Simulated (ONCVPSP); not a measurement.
# Po (Z = 84): what ONCVPSP 4.0.1 does with a changed input

Command:

```bash
oncvpspr.x < Po.dat > Po.out
```

Input:

```
# ATOM AND REFERENCE CONFIGURATION
# atsym  z   nc   nv     iexc    psfile
  Po 84.00   10    5  -001012      upf
#
#   n    l    f
    1    0    2.00
    2    0    2.00
    2    1    6.00
    3    0    2.00
    3    1    6.00
    3    2   10.00
    4    0    2.00
    4    1    6.00
    4    2   10.00
    4    3   14.00
    5    0    2.00
    5    1    6.00
    5    2   10.00
    6    0    2.00
    6    1    4.00
#
# PSEUDOPOTENTIAL AND OPTIMIZATION
# lmax
    2
#
#   l,   rc,      ep,       ncon, nbas, qcut
    0    1.40    0.00    4    9    8.20
    1    1.75    0.00    4    8    6.60
    2    1.20    0.00    4    8    8.00
#
# LOCAL POTENTIAL
# lloc, lpopt,  rc(5),   dvloc0
    2    5    1.20    0.00
#
# VANDERBILT-KLEINMAN-BYLANDER PROJECTORs
# l, nproj, debl
    0    3    2.60
    1    2    3.70
    2    0    0.40
#
# MODEL CORE CHARGE
# icmod, fcfact, rcfact
    3    0.00    0.00
#
# LOG DERIVATIVE ANALYSIS
# epsh1, epsh2, depsh
   -8.00    5.00    0.04
#
# OUTPUT GRID
# rlmax, drl
    6.00    0.01
#
# TEST CONFIGURATIONS
# ncnf
    4
# nvcnf
#   n    l    f
    5
    5    0    2.00
    5    1    6.00
    5    2   10.00
    6    0    2.00
    6    1    3.00
#
    5
    5    0    2.00
    5    1    6.00
    5    2   10.00
    6    0    2.00
    6    1    2.00
#
    5
    5    0    2.00
    5    1    6.00
    5    2   10.00
    6    0    2.00
    6    1    1.00
#
    5
    5    0    2.00
    5    1    6.00
    5    2   10.00
    6    0    1.00
    6    1    5.00
#
```

This is an input that runs to its end, with one change: model core set to icmod 3, fcfact 0.00, rcfact 0.00. The unchanged file is no sound one. The potential misses its own reference levels by up to 2.1 eV, so it is not fit for use.

Question: How does the run end?

Answer: The program refuses the input: "test_data: must have fcfact>0.0 for icmod= 1 or 3".

```
ONCVPSP  (Optimized Norm-Conservinng Vanderbilt PSeudopotential)
relativistic version 4.0.1

test_data: must have fcfact>0.0 for icmod= 1 or 3
test_data: must have rcfact>0.0 for icmod= 3
ERROR: test_data found   2 ERROR; stopping
```
